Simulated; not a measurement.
V III, 21 electrons, occupied as [Ar] 3d3 (the NIST ground configuration).

Method: scalar-relativistic Kohn-Sham, Wu-Cohen GGA, spin-polarised, spherical densities, finite nucleus; open shells are filled with parallel spins first; Fermi nuclear charge, rms radius 3.6002 fm; computed with a radial shooting solver on a logarithmic mesh with Libxc functionals.

Energy parts (Ry):
| part | energy |
|---|---|
| total | -1895.80349 |
| kinetic | 1913.41335 |
| electron-nucleus | -4488.36647 |
| Hartree | 768.13253 |
| exchange-correlation | -88.98291 |

Orbitals (lengths in bohr, moments of r in powers of bohr):
| orbital | occ. | eigenvalue (Ry) | <r^2> |
|---|---|---|---|
| 1s down | 1 | -395.3602 | 0.005941 |
| 1s up | 1 | -395.3587 | 0.005941 |
| 2s up | 1 | -45.47790 | 0.1126 |
| 2s down | 1 | -45.40027 | 0.1123 |
| 2p up | 3 | -38.18987 | 0.09277 |
| 2p down | 3 | -38.13005 | 0.09246 |
| 3s up | 1 | -6.44551 | 1.040 |
| 3s down | 1 | -6.22733 | 1.041 |
| 3p up | 3 | -4.52797 | 1.213 |
| 3p down | 3 | -4.31161 | 1.217 |
| 3d up | 3 | -1.64317 | 2.162 |
| 3d down | 0 | -1.43637 | 2.288 |

The highest occupied level is 3d up at -22.356 eV. The electron density at the nucleus is 9930 e/bohr^3 (large components only). The spin density at the nucleus is -0.8152 e/bohr^3 (1s -0.0066, 2s -0.9730, 3s 0.1643).

Cost: the run behind this took 0.18 s (wall time) on one thread (processor not recorded).
